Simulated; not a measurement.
Computed with an electronic-structure code on PBE0-D4/def2-TZVP structures; ΔE is electronic, products minus reactants. CCSD(T)/CBS is the MP2 limit (def2-TZVPP, def2-QZVPP) plus CCSD(T) − MP2 in def2-TZVPP, frozen cores. This one scheme is used for every species. DFT in def2-TZVPP. One conformer a species, not always the lowest.

Consider the hydrogenolysis of a B–N bond: `CB(N)S` + H₂ → `CBS` + NH₃.

CCSD(T)/CBS gives +20.2 kcal/mol.

Task: Another level gave +19.5 kcal/mol. Which?
A. HF/def2-TZVPP
B. r2SCANh-D4/def2-TZVPP
C. LDA (SPW92)/def2-TZVPP
D. PBE/def2-TZVPP

Result: D. PBE 19.5, r2SCANh-D4 21.1, HF/def2-TZVPP 16.6, LDA (SPW92) 23.0 kcal/mol.

Largest T1 diagnostic among the species: 0.013.

The D4 term adds +2.0 kcal/mol with B3LYP and +1.1 kcal/mol with PBE0; it sums over pairs of atoms, weighted by their polarisabilities, and B3LYP, whose exchange is more repulsive, gets the larger term. Leaving LDA and LC-ωPBE aside and taking each functional with its dispersion term where it has one, the values, not all of them listed here, spread over 2.0 kcal/mol, from B97M-V to revPBE-D4. LDA lies +3.5 kcal/mol from PBE without D4.

B3LYP here is the variant with VWN-RPA as its local correlation; programs differ in this.

CCSD(T)/CBS has its own doubt, a few kJ/mol and more with outer-core shells, so smaller differences from it don't rank the levels.

Wall times of runs on species here (2 to 10 atoms): LC-wPBE/def2-TZVPP single point, 0.75 s; PBE-D4/def2-TZVPP single point (4 runs), 0.1 to 2.5 s each; PBE0-D4/def2-TZVP relaxation (4 runs), 0.15 to 42 s each; PBE0-D4/def2-TZVP vibrational analysis (4 runs), 0.15 s to 1.9 min each. They ran on 2 threads of AMD EPYC 7R13 (where recorded). Some hosts were shared, and the program was a development build.
